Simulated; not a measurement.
`CBCCF` + `CCS` → `CBSCC` + `CCF`  (ligand exchange at a B–C bond)

Gas-phase electronic energies from the program, PBE0-D4/def2-TZVP geometries. CCSD(T)/CBS adds triple-zeta CCSD(T) − MP2 to the extrapolated MP2 energy (def2 sets, frozen cores). DFT in def2-TZVPP. B3LYP here is the variant with VWN-RPA as its local correlation; programs differ in this. Each species was taken in one conformer, which may not be the lowest.

`CBCCF`:

Z-matrix (Å, degrees):
```
C
B 1 1.558
H 1 1.094 2 112.3
H 1 1.101 2 105.9 3 -113.6
H 1 1.091 2 116.5 3 127.4
C 2 1.563 1 125.6 3 -142.1
H 2 1.202 1 118.0 3 40.3
C 6 1.503 2 117.7 1 2.0
H 6 1.100 2 107.4 1 -122.6
H 6 1.100 2 107.3 1 126.5
F 8 1.389 6 110.9 2 -179.7
H 8 1.095 6 111.6 2 -60.4
H 8 1.095 6 111.6 2 61.0
```

`CCS`:

Z-matrix (Å, degrees):
```
C
C 1 1.514
H 1 1.094 2 110.6
H 1 1.091 2 111.0 3 120.4
H 1 1.093 2 111.0 3 -119.6
S 2 1.813 1 114.1 3 -177.2
H 2 1.092 1 111.5 3 58.7
H 2 1.093 1 110.8 3 -60.2
H 6 1.343 2 96.8 1 -62.2
```

`CBSCC`:

Cartesian coordinates in Å:
```
C 2.025 1.970 -0.753
B 1.328 0.640 -0.330
S -0.423 0.589 -0.090
C -0.777 -1.134 0.387
C -2.262 -1.320 0.618
H 1.354 2.822 -0.876
H 2.567 1.819 -1.694
H 2.792 2.237 -0.016
H 1.952 -0.369 -0.158
H -0.208 -1.356 1.290
H -0.418 -1.784 -0.411
H -2.624 -0.666 1.415
H -2.834 -1.095 -0.285
H -2.474 -2.352 0.904
```

`CCF`:

```xyz
8

C    -0.300    0.672   -0.226
C     0.349   -0.608    0.222
F    -0.583   -1.633    0.244
H     0.439    1.477   -0.241
H    -1.104    0.957    0.455
H    -0.714    0.565   -1.230
H     0.761   -0.519    1.232
H     1.152   -0.911   -0.457
```

| level | ΔE (kJ/mol) | difference from CCSD(T)/CBS |
| --- | --- | --- |
| PBE-D4 | -104.0 | -4.5 |
| PBE0-D4 | -101.1 | -1.6 |
| B3LYP-D4 | -100.1 | -0.6 |
| ωB97X-V | -95.5 | 4.0 |
| ωB97M-V | -95.5 | 4.0 |
| HF/def2-TZVPP | -92.3 | 7.2 |
| MP2/def2-TZVPP | -103.9 | -4.4 |
| CCSD(T)/def2-TZVPP | -99.7 | -0.2 |
| MP2/CBS(def2) | -103.7 | -4.2 |
| CCSD/CBS(def2) | -96.1 | 3.4 |
| CCSD(T)/CBS | -99.5 | 0 |

Largest T1 diagnostic among the species: 0.012.

In def2-TZVPP, CCSD(T) changes the Hartree–Fock value by −7.5 kJ/mol (the triples alone add −3.4 kJ/mol) and MP2 changes it by −11.6 kJ/mol.

CCSD(T)/CBS has its own doubt, a few kJ/mol and more with outer-core shells, so smaller differences from it don't rank the levels.

Wall times of runs on species here (8 to 14 atoms): PBE0-D4/def2-TZVPP single point (4 runs), 1.6 to 4.2 s each; B3LYP-D4/def2-TZVPP single point (4 runs), 1.9 to 7 s each; B97M-V/def2-TZVPP single point (2 runs), 3.8 to 5.5 s each; wB97M-V/def2-TZVPP single point (4 runs), 4.5 to 16 s each; PBE0-D4/def2-TZVP relaxation (4 runs), 9.5 to 29 s each; CCSD(T)/def2-TZVPP single point (4 runs), 9.5 s to 5.7 min each. They ran on 2 to 4 threads of various Arm Neoverse and Intel Xeon processors (where recorded). Some hosts were shared with other jobs. The program was a development build.
